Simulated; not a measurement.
Someone proposes this structure and relaxes it. H6O3Si2 (intended: SMILES O[SiH](O)O[SiH3]), positions of O1 and Si2 exchanged.

```xyz
11

O      0.6632     0.6143     0.1510
Si     1.9654     1.1685     1.1220
O      1.2812     0.0253    -1.3398
O     -0.1607    -0.6480     0.9839
Si    -1.6089    -0.9442     0.1023
H      2.3625     1.9142     0.6053
H     -0.2430     1.7466    -0.1062
H      1.8450    -0.7492    -1.0889
H     -2.3573    -2.0255     0.7598
H     -2.4522     0.2620     0.0838
H     -1.2952    -1.3641    -1.2731
```
Charge 0, spin multiplicity 1.

Does this structure survive relaxation with PBE0/def2-TZVP, restricted, and what comes out?

After 71 energy evaluations the energy has fallen by 479.2 kcal/mol and it is the intended molecule with like atoms exchanged. Against the start: Newly counted as bonds: O1–H7 (1.47 → 0.96 Å), Si2–O3 (2.80 → 1.63 Å), Si2–O4 (2.80 → 1.63 Å). The end point (C1): minimum.

Final geometry:
Distances (Å): O1–Si2 1.635, O1–H7 0.958, Si2–O3 1.628, Si2–O4 1.630, Si2–H6 1.473, O3–H8 0.959, O4–Si5 1.638, Si5–H9 1.486, Si5–H10 1.483, Si5–H11 1.485; angles (°): Si2–O1–H7 117.3, O1–Si2–O3 108.2, O1–Si2–O4 107.6, O1–Si2–H6 113.2, O3–Si2–O4 113.2, O3–Si2–H6 106.0, O4–Si2–H6 108.9, Si2–O3–H8 117.8, Si2–O4–Si5 145.9, O4–Si5–H9 110.6, O4–Si5–H10 108.0, O4–Si5–H11 110.1, H9–Si5–H10 109.4, H9–Si5–H11 109.2, H10–Si5–H11 109.4.

Bonds are judged by distance (1.2 times the sum of covalent radii, 1.32 for bridging hydrogen, 1.5 where pieces are held stiffly; atoms across a flat four-ring of two O, N, S or halogen bridges, and doubly bridged s-block atoms, are not joined).
